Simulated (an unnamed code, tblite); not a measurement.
Forces on InMe2(OH) (C2H7InO) at its PBE-D4/def2-SVP geometry. The state is a singlet with charge 0.

In the def2 sets In takes a core potential; there is no spin–orbit coupling. The xTB rows come from tblite.

GFN1-xTB (tblite), largest force 0.85 eV/Å:

```xyz
11
positions Å, forces eV/Å
In    0.103   -0.107   -0.220    0.191   -0.254   -0.222
C     0.687   -1.604    1.237    0.169   -0.566    0.453
H     0.957   -1.147    2.208   -0.082   -0.304   -0.456
H     1.549   -2.166    0.830   -0.405    0.206    0.356
H    -0.157   -2.304    1.393    0.467    0.274   -0.001
C    -0.954    1.800   -0.172   -0.394    0.720   -0.023
H    -1.981    1.642    0.213    0.485    0.182   -0.225
H    -1.007    2.243   -1.185   -0.035   -0.134    0.576
H    -0.426    2.497    0.507   -0.327   -0.264   -0.378
O     0.742   -0.740   -2.054   -0.325    0.666   -0.414
H     0.486   -0.114   -2.758    0.257   -0.525    0.334
```

GFN2-xTB (tblite), largest force 1.06 eV/Å:

```
In 0.386 -0.430 -0.782
C 0.240 -0.746 0.697
H -0.120 -0.244 -0.472
H -0.453 0.305 0.202
H 0.445 0.332 -0.057
C -0.519 0.919 0.062
H 0.543 0.121 -0.216
H 0.006 -0.180 0.490
H -0.307 -0.350 -0.377
O -0.486 0.877 -0.088
H 0.264 -0.604 0.542
```

PBE-D4/def2-TZVP (unnamed code), largest force 0.31 eV/Å:

```
In 0.022 -0.025 0.001
C 0.050 -0.138 0.096
H -0.081 -0.121 -0.276
H -0.241 0.151 0.116
H 0.236 0.187 -0.031
C -0.081 0.151 -0.014
H 0.284 0.055 -0.104
H 0.019 -0.133 0.285
H -0.156 -0.188 -0.187
O -0.099 0.172 -0.017
H 0.048 -0.111 0.131
```

Wall-clock times with 11 atoms in the input: PBE-D4/def2-TZVP single point in the unnamed code, 1.4 s on 4 threads, on Arm Neoverse V2. The hosts were shared with other jobs. The unnamed code was a development build.
